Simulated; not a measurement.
Results of a calculation; reference values are marked as such.
Ni+, configuration [Ar] 3d9 (the NIST ground configuration). Code: a radial shooting solver on a logarithmic mesh with Libxc functionals. Model: non-relativistic Kohn-Sham, LDA (Slater exchange, Perdew-Wang correlation), spin-polarised, spherical densities, point nucleus; open shells are filled with parallel spins first.

Normalised radial functions P(r) = r R(r), r in bohr:

r,3d up
0.002582,0.0000
0.003761,0.0000
0.005434,0.0000
0.007851,0.0001
0.01143,0.0003
0.01652,0.0008
0.02387,0.0023
0.03477,0.0065
0.05023,0.0173
0.07258,0.0433
0.1057,0.1027
0.1527,0.2177
0.2207,0.4087
0.3214,0.6641
0.4643,0.8846
0.6709,0.9530
0.9771,0.8277
1.412,0.5986
2.04,0.3609
2.971,0.1677
4.293,0.0543

3d up: eigenvalue -13.801 eV, 0 radial nodes, <r> = 1.06 bohr, 90 % of the charge inside 1.90 bohr.

Timing: the calculation behind this took 0.13 s of wall time on one thread (processor not recorded).
